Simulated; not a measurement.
Basis-set extrapolation for C$_{2}$H$_{5}$AlOS (`[CH3][AlH][C](=O)S`) (PBE0-D4/def2-TZVP geometry, frozen core, the Gaussian-basis code of the program). Multiplicity 1, RHF reference.

```tsv
	def2-TZVPP	def2-QZVPP
HF	-793.027666	-793.053303
MP2 correlation	-0.817763	-0.879216
CCSD(T) correlation	-0.899013	not run
```

Energies in hartree. Use E(X) = E(∞) + A·exp(−7.88·√X) for Hartree–Fock and E(X) = E(∞) + B·X^(−2.97) for correlation, with X = 3 and 4, and add CCSD(T) minus MP2 of the smaller set to the MP2 limit.

Problem. What is the CCSD(T) energy at the basis-set limit?

Solution. HF limit: -793.053303 + (-0.025637) × 0.13774 = -793.05683. MP2 limit: -0.879216 + (-0.061453) × 0.74074 = -0.92474. Higher-order term: -0.899013 − (-0.817763) = -0.08125. Total: -794.06282 hartree, 357.4 kJ/mol below CCSD(T)/def2-TZVPP.

Wall times of runs on this molecule (10 atoms): PBE0-D4/def2-TZVPP single point, 3.1 s; CCSD(T)/def2-TZVPP single point, 2 min. They ran on 4 threads of Arm Neoverse V1. The hosts were shared, and the program was a development build.
